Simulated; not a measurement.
Reactions of `C[O][Sn][NH2]`.

Gas-phase electronic energies from the program, PBE0-D4/def2-TZVP geometries. CCSD(T)/CBS is the MP2 limit (def2-TZVPP, def2-QZVPP) plus CCSD(T) − MP2 in def2-TZVPP, frozen cores. This one scheme is used for every species. Functionals use def2-TZVPP. def2 core potentials past Kr. For Sn outer-core shells are correlated without core-valence functions, which leaves a few kJ/mol of doubt a bond. One conformer a species, not always the lowest.

```
                                                                reaction  r2SCAN-D4 (kcal/mol)  PBE-D4 (kcal/mol)  MP2/CBS(def2) (kcal/mol)  CCSD(T)/CBS(def2) (kcal/mol)
                        `C[O][Sn][NH2]` + NH₃ → `[NH2][Sn][NH2]` + CH₃OH                   8.9                8.9                       8.7                           8.6
`C[O][Sn][NH2]` + `[SiH3]N[SiH3]` → `[NH2][Sn][N]([SiH3])[SiH3]` + CH₃OH                   3.1                2.3                       0.5                           1.2
            `C[O][Sn][NH2]` + acetic acid → `COC(C)=O` + `[NH2][Sn][OH]`                  -2.5               -1.8                      -3.1                          -3.0
        `C[O][Sn][NH2]` + `N[SiH2]CCl` → `CN[SiH2]CCl` + `[NH2][Sn][OH]`                  -2.8               -3.3                      -4.2                          -3.6
```

Largest T1 diagnostic: 0.017, for `C[O][Sn][NH2]`.

Wall times of runs on species here (4 to 13 atoms): PBE-D4/def2-TZVPP single point (11 runs), 0.95 to 3.7 s each; PBE0-D4/def2-TZVP vibrational analysis (10 runs), 7.5 s to 2.9 min each. They ran on 2 to 4 threads of various AMD EPYC, Arm Neoverse and Intel Xeon processors (where recorded). Some hosts were shared with other jobs. The program was a development build.
